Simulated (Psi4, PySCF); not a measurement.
Here is a job for PySCF.
```python
from pyscf import gto, scf, dft

mol = gto.Mole()
mol.atom = '''
    N    -0.003003   -0.002782    1.309270
    C     0.003246    0.003008   -1.415386
    C     0.001585    1.170767    0.669105
    C    -0.004642   -1.173600    0.664109
    C    -0.001554   -1.199678   -0.716221
    C     0.004827    1.202711   -0.711101
    H     0.005722    0.005302   -2.494972
    H     0.002617    2.071476    1.265478
    H    -0.008401   -2.076836    1.256638
    H    -0.002879   -2.144650   -1.236157
    H     0.008528    2.149884   -1.227005
    H    -0.005339   -0.004947    2.328089
'''
mol.basis = 'cc-pvdz'
mol.charge = 1
mol.spin = 0
mol.verbose = 3
mol.build()

mf = dft.RKS(mol)
mf.xc = 'b3lyp'
mf.grids.atom_grid = (99, 590)
mf.grids.prune = None
mf.kernel()
```

Question: Convert this to an input for Psi4.

Answer: Several could match; the one computed here: 
```
memory 2 GB

molecule {
1 1
  N    -0.00300257   -0.00278217    1.30927041
  C     0.00324592    0.00300766   -1.41538575
  C     0.00158461    1.17076713    0.66910507
  C    -0.00464209   -1.17360018    0.66410906
  C    -0.00155375   -1.19967832   -0.71622101
  C     0.00482705    1.20271135   -0.71110135
  H     0.00572175    0.00530176   -2.49497163
  H     0.00261701    2.07147618    1.26547810
  H    -0.00840101   -2.07683562    1.25663777
  H    -0.00287879   -2.14464987   -1.23615694
  H     0.00852759    2.14988403   -1.22700500
  H    -0.00533904   -0.00494713    2.32808872
}

set basis cc-pvdz
set scf_type pk
set puream true
set d_convergence 1e-8
set dft_radial_points 99
set dft_spherical_points 590

energy('b3lyp')
print_variables()
```

Both were run: PySCF gave -248.669233 Eh and Psi4 -248.669233 Eh, 0.000 mEh apart.
